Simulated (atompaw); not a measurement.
# LDA (PW92) PAW (atompaw) dataset for technetium, scalar-relativistic all-electron reference.

atompaw 4.2.0.5 input, output lines left out:

```
Tc 43
LDA-PW scalarrelativistic loggrid 1500 logderivrange -3 5 201
5 5 4 0 0 0
5 1 0
4 2 5
0 0 0
c
c
c
c
v
c
c
c
v
c
v
2
2.90 2.80 2.25 2.80
y
0.1
n
y
2.65
n
y
3.45
n
custom rrkj vanderbiltortho sinc
3 0 troulliermartins
2.35
2.90
2.90
2.90
2.90
1.55
```

All-electron outer shells of the reference configuration (LDA (PW92), scalar-relativistic, ld1.x):

```csv
shell,level (eV),outermost node (bohr),outermost maximum (bohr)
4s,-73.39,0.50,0.95
4p,-45.40,0.51,1.03
4d,-6.81,0.50,1.27
5s,-5.26,1.28,2.72
5p,-1.52,1.45,3.63
```

**Question.** Does the generator finish with these settings?

**Answer.** No. atompaw 4.2.0.5 stopped with "atompaw: The overlap operator has at least one negative eigenvalue!": the overlap operator built from these waves and projectors is not positive definite.

Run time: the atompaw run behind this lasted 3.4 s of wall time on one thread (processor not recorded).
